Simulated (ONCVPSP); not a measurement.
**Logarithmic derivatives: As, ONCV**

arsenic (As), optimised norm-conserving Vanderbilt (ONCV), made with ONCVPSP 4.0.1 (PBE, scalar-relativistic). Core [Ne], reference 3s2 3p6 3d10 4s2 4p3. Waves: 3s+4s: rc 0.90 bohr, ncon 4, nbas 8, qcut 14.3 1/bohr, 2 projectors; 3p+4p: rc 0.95 bohr, ncon 4, nbas 8, qcut 13.4 1/bohr, 2 projectors; 3d: rc 0.65 bohr, ncon 4, nbas 8, qcut 23.4 1/bohr, local. Local part: the d channel. Core correction: Teter function, parameters optimised by the program.

The phase is arctan(r·R′/R) of the radial function R(r), unwrapped; energies in Ha, scanned from -8 to 5 Ha. A pole is an energy at which the radial function vanishes at the test radius. The pseudo phase is shifted by a multiple of π to meet the all-electron one at the reference energy, and phase errors are pseudo minus all-electron; the curves can meet again beyond the range given. Levels narrower than the energy grid can be missing from the lists of poles.

**Question.** For each channel, where are the poles, and over which energies does the pseudopotential scatter like the atom?

**Answer.**

```json
{"channel": "s", "radius (bohr)": "0.91", "reference energy (Ha)": "-0.53", "poles, all-electron": "-5.02", "poles, pseudo": "-5.02", "unbroken range about the reference energy with phases within 0.05 rad": "the whole range", "phase error 1 Ha above the reference energy (rad)": "-0.000"}
{"channel": "p", "radius (bohr)": "0.96", "reference energy (Ha)": "-0.19", "poles, all-electron": "-3.33", "poles, pseudo": "-3.33", "unbroken range about the reference energy with phases within 0.05 rad": "the whole range", "phase error 1 Ha above the reference energy (rad)": "+0.000"}
{"channel": "d", "radius (bohr)": "0.66", "reference energy (Ha)": "-1.49", "poles, all-electron": "none", "poles, pseudo": "none", "unbroken range about the reference energy with phases within 0.05 rad": "the whole range", "phase error 1 Ha above the reference energy (rad)": "+0.001"}
```

Phases in the s channel:

```json
{"E (Ha)": "-7.96", "all-electron": "-0.933", "pseudo": "-0.933"}
{"E (Ha)": "-7.60", "all-electron": "-1.101", "pseudo": "-1.101"}
{"E (Ha)": "-7.24", "all-electron": "-1.224", "pseudo": "-1.224"}
{"E (Ha)": "-6.88", "all-electron": "-1.316", "pseudo": "-1.316"}
{"E (Ha)": "-6.52", "all-electron": "-1.388", "pseudo": "-1.388"}
{"E (Ha)": "-6.16", "all-electron": "-1.445", "pseudo": "-1.445"}
{"E (Ha)": "-5.80", "all-electron": "-1.492", "pseudo": "-1.492"}
{"E (Ha)": "-5.44", "all-electron": "-1.531", "pseudo": "-1.531"}
{"E (Ha)": "-5.08", "all-electron": "-1.565", "pseudo": "-1.565"}
{"E (Ha)": "-4.72", "all-electron": "-1.595", "pseudo": "-1.595"}
{"E (Ha)": "-4.36", "all-electron": "-1.622", "pseudo": "-1.622"}
{"E (Ha)": "-4.00", "all-electron": "-1.647", "pseudo": "-1.647"}
{"E (Ha)": "-3.64", "all-electron": "-1.669", "pseudo": "-1.669"}
{"E (Ha)": "-3.28", "all-electron": "-1.691", "pseudo": "-1.691"}
{"E (Ha)": "-2.92", "all-electron": "-1.711", "pseudo": "-1.711"}
{"E (Ha)": "-2.56", "all-electron": "-1.732", "pseudo": "-1.732"}
{"E (Ha)": "-2.20", "all-electron": "-1.751", "pseudo": "-1.751"}
{"E (Ha)": "-1.84", "all-electron": "-1.771", "pseudo": "-1.771"}
{"E (Ha)": "-1.48", "all-electron": "-1.791", "pseudo": "-1.791"}
{"E (Ha)": "-1.12", "all-electron": "-1.812", "pseudo": "-1.812"}
{"E (Ha)": "-0.76", "all-electron": "-1.833", "pseudo": "-1.833"}
{"E (Ha)": "-0.40", "all-electron": "-1.855", "pseudo": "-1.855"}
{"E (Ha)": "-0.04", "all-electron": "-1.879", "pseudo": "-1.879"}
{"E (Ha)": "0.32", "all-electron": "-1.904", "pseudo": "-1.904"}
{"E (Ha)": "0.68", "all-electron": "-1.931", "pseudo": "-1.931"}
{"E (Ha)": "1.04", "all-electron": "-1.961", "pseudo": "-1.961"}
{"E (Ha)": "1.40", "all-electron": "-1.994", "pseudo": "-1.994"}
{"E (Ha)": "1.76", "all-electron": "-2.031", "pseudo": "-2.031"}
{"E (Ha)": "2.12", "all-electron": "-2.073", "pseudo": "-2.073"}
{"E (Ha)": "2.48", "all-electron": "-2.120", "pseudo": "-2.120"}
{"E (Ha)": "2.84", "all-electron": "-2.175", "pseudo": "-2.175"}
{"E (Ha)": "3.20", "all-electron": "-2.238", "pseudo": "-2.239"}
{"E (Ha)": "3.56", "all-electron": "-2.312", "pseudo": "-2.313"}
{"E (Ha)": "3.92", "all-electron": "-2.400", "pseudo": "-2.401"}
{"E (Ha)": "4.28", "all-electron": "-2.503", "pseudo": "-2.506"}
{"E (Ha)": "4.64", "all-electron": "-2.625", "pseudo": "-2.629"}
{"E (Ha)": "5.00", "all-electron": "-2.766", "pseudo": "-2.772"}
```

Time and hardware: the ONCVPSP run behind this needed 7.2 s of wall time on one thread (processor not recorded).
